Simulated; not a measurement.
Isolated molecules relaxed with PBE0-D4/def2-TZVP; ΔE leaves out vibrations. CBS: MP2 limit from def2 TZ/QZ plus the TZ coupled-cluster correction, frozen cores. This one scheme is used for every species. DFT in def2-TZVPP. For Se outer-core shells are correlated without core-valence functions, which leaves a few kJ/mol of doubt a bond. Scalar relativity is left out up to krypton. Each species was taken in one conformer, which may not be the lowest.

Reaction (substitution at a C–N bond): `NC1(F)O[SiH2]1` + H₂Se → `FC1([SeH])O[SiH2]1` + NH₃

`NC1(F)O[SiH2]1`:

Z-matrix (Å, degrees):
```
C
F 1 1.382
O 1 1.415 2 109.6
N 1 1.397 2 113.3 3 -128.0
Si 1 1.820 2 119.0 3 67.2
H 4 1.016 1 110.9 2 63.3
H 4 1.011 1 111.4 2 -59.2
H 5 1.477 1 121.5 2 -0.1
H 5 1.478 1 123.0 2 165.1
```

H₂Se:

```xyz
3

Se   -0.410   -0.524   -0.159
H    -0.280    0.360    1.003
H     0.690    0.164   -0.844
```

`FC1([SeH])O[SiH2]1`:

Z-matrix (Å, degrees):
```
C
Se 1 1.943
O 1 1.409 2 111.3
F 1 1.355 2 111.6 3 -126.1
Si 1 1.821 2 125.2 3 69.4
H 2 1.468 1 93.4 3 -168.0
H 5 1.476 1 121.3 2 166.5
H 5 1.476 1 122.2 2 0.4
```

NH₃:

```xyz
4

N    -0.126    0.185    0.171
H    -0.396    0.322   -0.795
H     0.882    0.264    0.212
H    -0.360   -0.771    0.412
```

(1) Is it downhill or uphill in electronic energy at CCSD(T)/CBS, and by how much? (An estimate is asked.)

(2) What do these levels give: ωB97M-V, B2PLYP, PBE, HF/def2-TZVPP, MP2/def2-QZVPP, SCS-MP2/def2-QZVPP? (Estimate.)

Largest T1 diagnostic among the species: 0.014.

Answers

(1) Computed: Uphill: ΔE = +0.14 eV.

(2) The program gave: ωB97M-V 0.21, B2PLYP 0.18, PBE 0.16, HF/def2-TZVPP 0.37, MP2/def2-QZVPP 0.09, SCS-MP2/def2-QZVPP 0.12 eV.

The D4 term adds −0.05 eV with B3LYP and −0.02 eV with PBE0; it sums over pairs of atoms, weighted by their polarisabilities, and B3LYP, whose exchange is more repulsive, gets the larger term. From PBE to PBE0 (25 % exact exchange), in def2-TZVPP and without D4, ΔE moves by +0.06 eV.

B3LYP here is the variant with VWN-RPA as its local correlation; programs differ in this.

Wall times of runs on species here (3 to 9 atoms): PBE0-D4/def2-TZVPP single point (4 runs), 0.46 to 6 s each on 2 to 4 threads; B97M-V/def2-TZVPP single point (3 runs), 1.2 to 14 s each on 2 threads; PBE0-D4/def2-TZVP vibrational analysis (3 runs), 4.5 s to 3.3 min each on 2 threads; CCSD(T)/def2-QZVPP single point (2 runs), 7.5 to 10 s each on 2 threads; MP2/def2-QZVPP single point (2 runs), 21 to 39 s each on 2 to 4 threads; CCSD(T)/def2-TZVPP single point (4 runs), 1.4 s to 3.4 min each on 2 to 4 threads. They ran on AMD EPYC 7R13 or Arm Neoverse V1. The hosts were shared, so the times are rough. The program was a development build.
